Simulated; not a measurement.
Isoelectronic series with 20 electrons, each ion in its NIST ground configuration. All-electron calculation, scalar-relativistic Kohn-Sham, PBE, spin-polarised, spherical densities, finite nucleus; open shells are filled with parallel spins first (spin-orbit coupling, left out, can overturn this in heavy ions); Fermi nuclear charge, rms radius of each element as measured or else 0.836 A^(1/3) + 0.57 fm. Program: a radial shooting solver on a logarithmic mesh with Libxc functionals. Total energies (hartree) and mean radii <r> (bohr) (* marks an orbital that is empty in some or all of the ions):

ion,configuration,E (hartree),4s down*,4s up*,3d down*,3d up,3p down,3p up,3s down
Pt58+,[Ar] 3d2,-15003.2217,0.3362,0.3359,0.1558,0.1556,0.1754,0.1752,0.1770
Hg60+,[Ar] 3d2,-15892.2626,0.3249,0.3246,0.1511,0.1509,0.1700,0.1698,0.1711
Pb62+,[Ar] 3d2,-16813.6077,0.3142,0.3139,0.1466,0.1464,0.1648,0.1646,0.1654
Po64+,[Ar] 3d2,-17768.1465,0.3041,0.3038,0.1424,0.1422,0.1599,0.1598,0.1601
Rn66+,[Ar] 3d2,-18756.7605,0.2944,0.2942,0.1384,0.1382,0.1553,0.1551,0.1550
Ra68+,[Ar] 3d2,-19780.9364,0.2852,0.2850,0.1346,0.1345,0.1509,0.1507,0.1501
Th70+,[Ar] 3d2,-20841.5397,0.2764,0.2762,0.1310,0.1309,0.1467,0.1465,0.1454
U72+,[Ar] 3d2,-21939.8984,0.2680,0.2678,0.1276,0.1274,0.1427,0.1425,0.1409
Pu74+,[Ar] 3d2,-23077.6081,0.2600,0.2598,0.1243,0.1242,0.1388,0.1387,0.1365
Cm76+,[Ar] 3d2,-24256.8141,0.2523,0.2521,0.1212,0.1211,0.1352,0.1351,0.1324
Cf78+,[Ar] 3d2,-25477.9179,0.2449,0.2447,0.1183,0.1181,0.1317,0.1316,0.1283
Fm80+,[Ar] 3d2,-26743.1946,0.2377,0.2375,0.1154,0.1153,0.1283,0.1282,0.1245
No82+,[Ar] 3d2,-28055.0397,0.2308,0.2307,0.1127,0.1126,0.1251,0.1250,0.1207
Rf84+,[Ar] 3d2,-29414.9135,0.2242,0.2240,0.1101,0.1100,0.1220,0.1219,0.1171
Sg86+,[Ar] 3d2,-30826.2567,0.2178,0.2176,0.1076,0.1075,0.1191,0.1190,0.1135
Hs88+,[Ar] 3d2,-32291.5844,0.2116,0.2114,0.1052,0.1051,0.1162,0.1161,0.1101
Ds90+,[Ar] 3d2,-33811.6789,0.2055,0.2054,0.1029,0.1028,0.1135,0.1134,0.1068

Time and hardware: 17 timed runs behind this took 0.15 to 0.17 s of wall time each (median 0.15 s), on one thread (processor not recorded).
